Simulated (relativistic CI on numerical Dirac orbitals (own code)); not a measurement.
**Electric-dipole transitions in Ts12+**

Computed by Dirac-Coulomb-Breit CI, separate exchange-only KLI orbitals for each configuration, a model potential for QED, unscaled Slater integrals (own radial code, finite nucleus).

CI space (outside the closed core [Xe] 4f14 5d10 6s2): 5f¹⁴6p⁶6d⁵, 5f¹⁴6p⁶6d⁴7s, 5f¹⁴6p⁶6d⁴6f, 5f¹⁴6p⁵6d⁶, 5f¹⁴6p⁶6d⁴7p, 5f¹⁴6p⁶6d³7s7p, 5f¹⁴6p⁶6d³6f7s, 5f¹⁴6p⁶6d⁴6g, 5f¹⁴6p⁶6d⁴5g, 5f¹⁴6p⁶6d⁴7d, 5f¹⁴6p⁶6d⁴8s, 5f¹⁴6p⁶6d³5g7p, 5f¹⁴6p⁶6d⁴8p, 5f¹⁴6p⁵6d⁵7s, 5f¹⁴6p⁶6d⁴7f, 5f¹³6p⁶6d⁶, 5f¹⁴6p⁶6d⁴9p, 5f¹⁴6p⁶6d³7s², 5f¹⁴6p⁶6d²6f7s², 5f¹⁴6p⁶6d²7s²7p, 5f¹⁴6p⁶6d²6g7s², 5f¹⁴6p⁶6d²5g7s², 5f¹⁴6p⁶6d³7p², 5f¹⁴6p⁶6d²7s7p², 5f¹⁴6p⁶6d²6f7p², 5f¹⁴6p⁶6d²7p³, 5f¹⁴6p⁶6d²6g7p², 5f¹⁴6p⁶6d²5g7p². Double excitations out of closed p, d and f shells are left out; levels of such configurations are missing from the list, as are those of other unlisted configurations, and high levels can miss mixing partners.

```csv
λ vac (Å),Lower,Upper,A (s⁻¹),E lower (cm⁻¹),E upper (cm⁻¹)
184.00,5f¹⁴6p⁶6d⁵ ⁶S5/2 [2],5f¹⁴6p⁶6d⁴6f ⁴D°7/2 [236],2.11e+10,44418,587907
188.24,5f¹⁴6p⁶6d⁵ ²H11/2 [5],5f¹⁴6p⁶6d⁴6f ²K°13/2 [247],2.79e+10,64055,595302
191.88,5f¹⁴6p⁶6d⁵ ⁴P5/2 [1],5f¹⁴6p⁶6d⁴6f ⁴F°7/2 [160],2.36e+10,0,521148
191.96,5f¹⁴6p⁶6d⁵ ²H11/2 [5],5f¹⁴6p⁶6d⁴6f ⁴H°11/2 [231],1.21e+10,64055,585007
200.49,5f¹⁴6p⁶6d⁵ ⁴G9/2 [14],5f¹⁴6p⁶6d⁴7p ⁴G°7/2 [298],2.61e+10,118432,617204
200.53,5f¹⁴6p⁶6d⁵ ²I13/2 [18],5f¹⁴6p⁶6d⁴7p ²H°11/2 [326],3.24e+10,125080,623762
201.89,5f¹⁴6p⁶6d⁵ ⁶S5/2 [2],5f¹⁴6p⁶6d⁴7p ⁶P°3/2 [174],4.82e+10,44418,539744
202.14,5f¹⁴6p⁶6d⁵ ⁴G7/2 [3],5f¹⁴6p⁶6d⁴7p ⁴D°5/2 [189],3.93e+10,60024,554721
202.17,5f¹⁴6p⁶6d⁵ ²I11/2 [13],5f¹⁴6p⁶6d⁴7p ⁴H°11/2 [282],2.60e+10,117099,611731
202.30,5f¹⁴6p⁶6d⁵ ⁴G7/2 [3],5f¹⁴6p⁶6d⁴7p ²F°7/2 [187],1.34e+10,60024,554328
202.73,5f¹⁴6p⁶6d⁵ ²H11/2 [5],5f¹⁴6p⁶6d⁴7p ²G°9/2 [192],5.99e+10,64055,557315
203.29,5f¹⁴6p⁶6d⁵ ²I13/2 [18],5f¹⁴6p⁶6d⁴7p ²I°13/2 [297],2.86e+10,125080,616985
203.98,5f¹⁴6p⁶6d⁵ ²H11/2 [5],5f¹⁴6p⁶6d⁴7p ⁴G°11/2 [186],1.50e+10,64055,554290
204.09,5f¹⁴6p⁶6d⁵ ⁴P5/2 [1],5f¹⁴6p⁶6d⁴7p ⁴P°3/2 [144],4.82e+10,0,489989
204.13,5f¹⁴6p⁶6d⁵ ⁴G9/2 [6],5f¹⁴6p⁶6d⁴7p ²F°7/2 [194],3.55e+10,68598,558485
204.29,5f¹⁴6p⁶6d⁵ ⁴G9/2 [6],5f¹⁴6p⁶6d⁴6f ⁶H°7/2 [193],1.47e+10,68598,558091
204.52,5f¹⁴6p⁶6d⁵ ²I11/2 [13],5f¹⁴6p⁶6d⁴7p ⁶F°9/2 [268],1.54e+10,117099,606059
205.97,5f¹⁴6p⁶6d⁵ ⁴D5/2 [7],5f¹⁴6p⁶6d⁴7p ⁴F°5/2 [191],2.30e+10,70837,556340
206.83,5f¹⁴6p⁶6d⁵ ²F7/2 [9],5f¹⁴6p⁶6d⁴7p ²F°7/2 [199],1.62e+10,78198,561685
249.38,5f¹⁴6p⁶6d⁵ ²H11/2 [5],5f¹⁴6p⁶6d⁴7p ²G°9/2 [132],7.45e+09,64055,465053
251.20,5f¹⁴6p⁶6d⁵ ²F7/2 [9],5f¹⁴6p⁶6d⁴7p ²F°5/2 [135],1.40e+10,78198,476291
252.24,5f¹⁴6p⁶6d⁵ ⁴G9/2 [6],5f¹⁴6p⁶6d⁴7p ²G°9/2 [132],9.04e+09,68598,465053
259.13,5f¹⁴6p⁶6d⁵ ⁴G7/2 [3],5f¹⁴6p⁶6d⁴7p ²F°7/2 [127],8.82e+09,60024,445932
259.64,5f¹⁴6p⁶6d⁵ ⁶S5/2 [2],5f¹⁴6p⁶6d⁴7p ⁴G°5/2 [114],1.58e+10,44418,429569
260.58,5f¹⁴6p⁶6d⁵ ⁶S5/2 [2],5f¹⁴6p⁶6d⁴7p ⁴H°7/2 [113],9.71e+09,44418,428180
261.06,5f¹⁴6p⁶6d⁵ ⁴P5/2 [1],5f¹⁴6p⁶6d⁴7p ²D°5/2 [95],2.30e+10,0,383057
261.78,5f¹⁴6p⁶6d⁵ ⁴G9/2 [14],5f¹⁴6p⁶6d⁴7p ⁴F°9/2 [151],1.05e+10,118432,500432
262.67,5f¹⁴6p⁶6d⁵ ⁴G7/2 [3],5f¹⁴6p⁶6d⁴7p ²H°9/2 [124],6.14e+09,60024,440735
262.84,5f¹⁴6p⁶6d⁵ ²I13/2 [18],5f¹⁴6p⁶6d⁴7p ²H°11/2 [154],2.17e+10,125080,505535
263.45,5f¹⁴6p⁶6d⁵ ⁴P5/2 [1],5f¹⁴6p⁶6d⁴7p ²F°7/2 [94],1.67e+10,0,379572
263.96,5f¹⁴6p⁶6d⁵ ²I11/2 [13],5f¹⁴6p⁶6d⁴7p ²H°11/2 [149],9.09e+09,117099,495945
264.42,5f¹⁴6p⁶6d⁵ ²H11/2 [5],5f¹⁴6p⁶6d⁴7p ²H°11/2 [125],2.21e+10,64055,442240
266.79,5f¹⁴6p⁶6d⁵ ²I13/2 [18],5f¹⁴6p⁶6d⁴7p ²K°13/2 [150],1.16e+10,125080,499907
267.64,5f¹⁴6p⁶6d⁵ ⁴G9/2 [6],5f¹⁴6p⁶6d⁴7p ²H°11/2 [125],6.53e+09,68598,442240
268.40,5f¹⁴6p⁶6d⁵ ⁴P5/2 [1],5f¹⁴6p⁶6d⁴7p ⁴P°3/2 [92],1.52e+10,0,372574
268.54,5f¹⁴6p⁶6d⁵ ²I11/2 [13],5f¹⁴6p⁶6d⁴7p ⁴F°9/2 [143],9.00e+09,117099,489479
270.54,5f¹⁴6p⁶6d⁵ ²H11/2 [5],5f¹⁴6p⁶6d⁴7p ⁴G°9/2 [118],7.62e+09,64055,433687
270.72,5f¹⁴6p⁶6d⁵ ²H11/2 [5],5f¹⁴6p⁶6d⁴7p ²I°13/2 [117],4.56e+09,64055,433444
304.81,5f¹⁴6p⁶6d⁴7s ⁴F7/2 [41],5f¹⁴6p⁶6d⁴7p ⁴F°9/2 [196],1.66e+10,232230,560302
306.85,5f¹⁴6p⁶6d⁴7s ⁶D9/2 [48],5f¹⁴6p⁶6d⁴7p ⁶F°11/2 [263],2.66e+10,277679,603573
307.57,5f¹⁴6p⁶6d⁴7s ⁴H11/2 [51],5f¹⁴6p⁶6d⁴7p ⁴I°13/2 [286],2.36e+10,287681,612809
308.59,5f¹⁴6p⁶6d⁴7s ⁴H11/2 [51],5f¹⁴6p⁶6d⁴7p ⁴H°11/2 [282],1.68e+10,287681,611731
309.32,5f¹⁴6p⁶6d⁴7s ⁴H13/2 [54],5f¹⁴6p⁶6d⁴7p ⁴I°15/2 [299],2.92e+10,293980,617269
309.59,5f¹⁴6p⁶6d⁴7s ⁴H13/2 [54],5f¹⁴6p⁶6d⁴7p ²I°13/2 [297],1.71e+10,293980,616985
310.43,5f¹⁴6p⁶6d⁴7s ⁴F9/2 [40],5f¹⁴6p⁶6d⁴7p ⁴G°11/2 [186],2.81e+10,232160,554290
```

Terms are leading LS components. Brackets give the number of a level in order of energy, since labels repeat. The list gives strong lines, with weight on those to low levels, without lines whose two gauges differ by over a factor of 2.5, among the lowest 400 of 9943 levels, so that lines to higher ones, which can be the strongest, are missing. Levels whose partners in the same complex of configurations lie outside the list can be far off, and so can their lines. Rates are taken at the computed energies, electric ones in the length gauge.

At this charge energies of transitions that change n are usually good to better than 1 %, and those within a shell (Δn = 0) to a few per cent. Terms inside the open d or f shell come out 10 to 20 % too wide with unscaled integrals. Levels and lines within the n = 5 or 6 shells can be off by up to 10 % or somewhat more, and those that change n by about 2 %, since core polarisation is missing.

LS names give the leading component of a level, which can be under half, so a name can repeat, a term be missing and a line seem to break the LS rules.

The calculation behind this took 10 s on one thread of AMD EPYC 9R45 (Zen 5). The host was shared with other jobs.
